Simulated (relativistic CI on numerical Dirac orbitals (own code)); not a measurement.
Calculated at this level of theory: Dirac-Coulomb-Breit CI, orbitals from a KLI potential per configuration, model QED (radiative potential, 1s self-energy scaled to tabulated hydrogen-like ionisation energies), unscaled Slater integrals (own radial code, finite nucleus).

The strongest absorption lines from the ground level of an ion, among the configurations computed and to levels below about 8910 eV (vacuum wavelength in nm, gf): 0.14570 (0.24), 0.19608 (1.3), 0.20113 (0.14), 0.20776 (4.4), 0.22109 (4.2), 0.25468 (0.25), 0.25750 (0.56), 0.28193 (0.26).

Problem. Which ion is it?
A. Mt81+
B. No74+
C. Lv88+
D. Mt79+

Solution. A. Mt81+ has 28 electrons and the ground level 3p⁶3d¹⁰ ¹S0; the strongest line goes to 3p⁶3d⁹4f ¹P°1. The pattern of lines fixes the number of electrons, and along that sequence the line energies rise steadily with the charge (about as its square where n changes within one kind of shell, about linearly where n is kept but much faster in heavy ions where fine structure, which grows about as Z⁴, sets the gap, and irregularly where shells cross), which fixes Z. Configurations outside the model, such as inner-shell arrays, can give stronger lines. At this charge energies of transitions that change n are usually good to better than 1 %, and those within a shell (Δn = 0) to a few per cent.

LS names give the leading component of a level, which can be under half, so a name can repeat, a term be missing and a line seem to break the LS rules.

Cost: the run behind this took 0.65 s on one thread (processor not recorded).
